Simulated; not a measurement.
`[AlH2][O]C=S` at its PBE0-D4/def2-TZVP geometry, where that method's forces vanish. Charge 0, multiplicity 1.

```xyz
7

Al   -1.2971   -0.2660    0.5655
O     0.2187   -0.5845   -0.1948
C     1.2250    0.1945   -0.5431
S     2.5807   -0.3065   -1.2570
H    -1.5997    1.2348    0.9445
H    -2.2028   -1.5272    0.7903
H     1.0751    1.2550   -0.3054
```

Problem. What forces (eV/Å) does ωB97M-V/def2-TZVPP give on these atoms in the Gaussian-basis code of the program? (An estimate is asked.)

Solution. The calculation gave: 
```
Al1 -0.166  0.000  0.078
O2  -0.194 -0.168  0.064
C3   0.298  0.253 -0.099
S4  -0.089  0.024  0.045
H5   0.038 -0.163 -0.043
H6   0.101  0.153 -0.023
H7   0.012 -0.100 -0.022
```

Wall-clock time of a run on this molecule: PBE0-D4/def2-TZVP vibrational analysis, 33 s. It ran on 2 threads of AMD EPYC 9R45. Shared host; development build.
